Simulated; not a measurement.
The numbers below are computed, except where a source is named.
The uranium ion U82+, 10 electrons, occupied as [Ne].

Code: a radial shooting solver on a logarithmic mesh with Libxc functionals. Model: scalar-relativistic Kohn-Sham, LDA (Slater exchange, VWN5 correlation), spin-polarised, spherical densities, finite nucleus; Fermi nuclear charge, rms radius 5.8571 fm.

Energy parts (eV):
part                       energy
total                  -491935.53
kinetic                 611587.69
electron-nucleus      -1127807.44
Hartree                  28876.99
exchange-correlation     -4592.77

Orbitals (lengths in bohr, moments of r in powers of bohr; r(max) is where P^2 peaks):
1s: occ. 2; eigenvalue (eV) -124339.8; r(max) 0.008134
2s: occ. 2; eigenvalue (eV) -29687.91; r(max) 0.04800
2p: occ. 6; eigenvalue (eV) -26087.13; r(max) 0.04084
3s: occ. 0; eigenvalue (eV) -12268.43; r(max) 0.1296
3p: occ. 0; eigenvalue (eV) -11226.04; r(max) 0.1300

The highest occupied level is 2p at -26087 eV. The electron density at the nucleus is 6.495e+06 e/bohr^3 (large components only). For comparison, the ionisation energy in NIST's Atomic Spectra Database is 25260 eV (theoretical). In exact Kohn-Sham theory the highest level is minus the ionisation energy; the functional's error, spin-orbit coupling or QED terms that a run lacks, the filling of open shells and the uncertainty of a tabulated value can all part the two.

Beside tabulated values, note that scalar-relativistic runs lack spin-orbit coupling.

Cost: the calculation behind this needed 0.09 s on one thread (processor not recorded).
